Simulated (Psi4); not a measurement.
Input for Psi4:
```
memory 2 GB

molecule {
0 2
  C    -0.98280623   -0.64031730    0.00918186
  C     0.00892753    0.45680593    0.00356209
  H    -0.51469410   -1.62955370   -0.00565307
  H    -1.60234727   -0.53869636    0.89822118
  H    -1.62802750   -0.52448715   -0.85962290
  O     1.19854263    0.47422569   -0.01367611
}

set basis pcseg-1
set reference uks

energy('b3lyp5')
print_variables()
```

Task: What is the computed number of basis functions (B3LYP5/pcseg-1 run with Psi4)?

Result: 57

Task: Predict the <S^2> from B3LYP5/pcseg-1.

Result: 0.752

Task: Give the dipole moment at the level B3LYP5/pcseg-1.

Result: 2.66 D

These values belong to the state on which the SCF converged, which isn't shown to be the lowest.
